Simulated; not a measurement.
Polarisability of the radon ion Rn6+, [Hg], at imaginary frequency. Calculated with a radial shooting solver on a logarithmic mesh with Libxc functionals: scalar-relativistic Kohn-Sham, LB94 model potential, spin-polarised, spherical densities, finite nucleus; Fermi nuclear charge, rms radius 5.6915 fm. Response by self-consistent Sternheimer equations with the Hartree and adiabatic LDA kernel, the relativistic mass of each level held fixed and spin-orbit coupling left out.

w (hartree)  alpha1(iw) (bohr^3)  alpha2(iw) (bohr^5)
0.00266                    4.381                7.121
0.0143                     4.380                7.121
0.0360                     4.375                7.118
0.0697                     4.360                7.109
0.118                      4.323                7.088
0.186                      4.242                7.039
0.280                      4.082                6.939
0.413                      3.800                6.739
0.605                      3.361                6.358
0.892                      2.779                5.678
1.35                       2.129                4.604
2.12                       1.478                3.217
3.59                      0.8568                1.831
6.94                      0.3571               0.7518
17.5                     0.09053               0.1597

Static values: alpha1 = 4.381 bohr^3 (0.6492 angstrom^3; uncoupled 7.936), alpha2 = 7.121 bohr^5, alpha3 = 29.21 bohr^7. C6 = 20.00, C8 = 191.9, triple-dipole C9 = 58.56 atomic units. One-pole (London) frequency 4 C6 / (3 alpha1^2) = 1.389 hartree, against 3.495 for minus the highest occupied eigenvalue.

Time and hardware: the run behind this took 1.5 s of wall time on one thread (processor not recorded).
